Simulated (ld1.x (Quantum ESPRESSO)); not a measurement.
## Building the RRKJ potential for polonium (PBE, scalar-relativistic).

Po, norm-conserving RRKJ (Kleinman–Bylander form), made with ld1.x (Quantum ESPRESSO) 7.5 (PBE, scalar-relativistic). Core [Xe] 4f14, reference 5d10 6s2 6p3.5 (charge +0.5). Waves: 6p (bound): rc 2.00 bohr; 5d (bound): rc 1.95 bohr; 5f channel at 0.25 Ry: rc 2.05 bohr; 6s (bound): rc 1.70 bohr. Local part: the s channel. Core correction: Bessel-smoothed model core inside 1.75 bohr. rho0 = 0.001.

All-electron outer shells of the reference configuration (PBE, scalar-relativistic, ld1.x):

| shell | level (eV) | outermost node (bohr) | outermost maximum (bohr) |
| --- | --- | --- | --- |
| 5s | -176.03 | 0.43 | 0.76 |
| 5p | -110.30 | 0.47 | 0.83 |
| 5d | -37.33 | 0.50 | 0.99 |
| 6s | -20.81 | 0.96 | 1.79 |
| 6p | -9.17 | 1.11 | 2.27 |

(1) Estimate the cutoffs (Ry, on a coarse ladder) from which the occupation-weighted sum of valence levels, in a spherical-Bessel basis at the reference potential, stays within 10 and 1 mRy of its value at 400 Ry.

(2) Does the potential have ghost states?

(3) Tests: 5d10 6s2 6p4; 5d10 6s2 6p3; 5d10 6s2 6p2; 5d10 6s2 6p1; 5d9 6s2 6p5; 5d9 6s2 6p4; 5d10 6s1 6p5. Which has the largest error in its energy relative to the reference configuration, and how large is it?

Answers

(1) 50 Ry and 70 Ry.

(2) No extra level below or beside the all-electron valence levels (p, d, f, s tested).

(3) 5d9 6s2 6p5, with -198 meV (all-electron minus pseudo) on +25.67 eV.

Timing: the calculation behind this took 2.3 s of wall time on one thread (processor not recorded).
